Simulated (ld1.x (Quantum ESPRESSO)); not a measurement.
# Building the RRKJ potential for C (LDA (PZ), scalar-relativistic).

- Element: C
- Generator: ld1.x (Quantum ESPRESSO) 7.5
- Type: norm-conserving RRKJ (Kleinman–Bylander form)
- Functional: LDA (PZ)
- Relativity: scalar-relativistic
- Frozen core: [He]
- Valence charge: 4
- Reference configuration: 2s2 2p2
- Partial waves: 2s (bound): rc 0.75 bohr; 3d channel at 0.05 Ry: rc 1.35 bohr; 2p (bound): rc 1.40 bohr
- Local potential: the p channel
- Core correction: Bessel-smoothed model core, default radius (core density twice the valence density)

(1) Does this generation succeed?

## Answers

(1) No. ld1.x (Quantum ESPRESSO) 7.5 stopped with "compute_chi: n is too large": the Bessel-function wave could not be built (negative determinant in compute_phi), and the routine for χ then failed on it.

Timing: the run behind this lasted 0.04 s of wall time on one thread (processor not recorded).
